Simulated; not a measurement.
Harmonic frequencies (cm⁻¹) at PBE0-D4/def2-TZVP from the program: 110, 179, 273, 344, 391, 450, 519, 575, 626, 701, 777, 808, 890, 926, 996, 1068, 1136, 1163, 1257, 1286, 1334, 1367, 1436, 1477, 1974, 3046, 3055, 3059, 3108, 3130.

Q: Which molecule is it?
A. `ClC1C[CH2][AlH][O]1`
B. `BC[SiH2]O`
C. `C/N=C(\F)OC`
D. `O[Si](F)([AlH2])CCl`

A: A.

Wall-clock times of runs on species here: PBE0-D4/def2-TZVP vibrational analysis (4 runs), 99 s to 4.8 min each. They ran on 2 to 4 threads of AMD EPYC 7B13 or Intel Xeon 6975P-C (where recorded). Some shared hosts; development build.
